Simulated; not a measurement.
Reaction (substitution at a C–In bond): `N=[C]([SeH])[InH2]` + NH₃ → `N=C(N)[SeH]` + `[InH3]`

Program: an electronic-structure code. Geometries: PBE0-D4/def2-TZVP. ΔE: electronic, gas phase. CCSD(T)/CBS adds triple-zeta CCSD(T) − MP2 to the extrapolated MP2 energy (def2 sets, frozen cores). This one scheme is used for every species. Functionals use def2-TZVPP. def2 core potentials past Kr. For In, Se outer-core shells are correlated without core-valence functions, which leaves a few kJ/mol of doubt a bond. Scalar relativity is left out up to krypton. One conformer a species, not always the lowest.

```
             level  ΔE (kcal/mol)  difference from CCSD(T)/CBS
            PBE-D4           -2.4                         -4.2
            B97M-V           -4.4                         -6.2
              PBE0           -3.6                         -5.4
           LC-ωPBE           -4.6                         -6.4
RPA@PBE/def2-TZVPP            0.9                         -0.9
       HF/def2-SVP           -7.9                         -9.7
      MP2/def2-SVP           -4.2                         -6.0
     CCSD/def2-SVP           -4.2                         -6.0
     HF/def2-TZVPP           -4.6                         -6.4
     MP2/CBS(def2)            2.3                          0.5
       CCSD(T)/CBS            1.8                            0
```

Largest T1 diagnostic among the species: 0.014.

At CCSD(T), def2-SVP lies −5.8 kcal/mol from the extrapolated value and def2-TZVPP −1.2 kcal/mol. Leaving LDA and LC-ωPBE aside and taking each functional with its dispersion term where it has one, the values, not all of them listed here, spread over 3.3 kcal/mol, from B97M-V to B2PLYP. LDA lies −4.5 kcal/mol from PBE without D4.

CCSD(T)/CBS has its own doubt, a few kJ/mol and more with outer-core shells, so smaller differences from it don't rank the levels.

Wall times of runs on species here (4 to 8 atoms): PBE-D4/def2-TZVPP single point (4 runs), 1.1 to 3.4 s each; LC-wPBE/def2-TZVPP single point (3 runs), 0.75 to 3.4 s each; CCSD(T)/def2-SVP single point (4 runs), 0.51 to 7.5 s each; B97M-V/def2-TZVPP single point (4 runs), 1.2 to 13 s each; CCSD(T)/def2-TZVPP single point (4 runs), 1.6 s to 2.4 min each; PBE0-D4/def2-TZVP vibrational analysis (4 runs), 7.5 s to 2.5 min each. They ran on 2 to 4 threads of various AMD EPYC, Arm Neoverse and Intel Xeon processors (where recorded). Some hosts were shared with other jobs. The program was a development build.
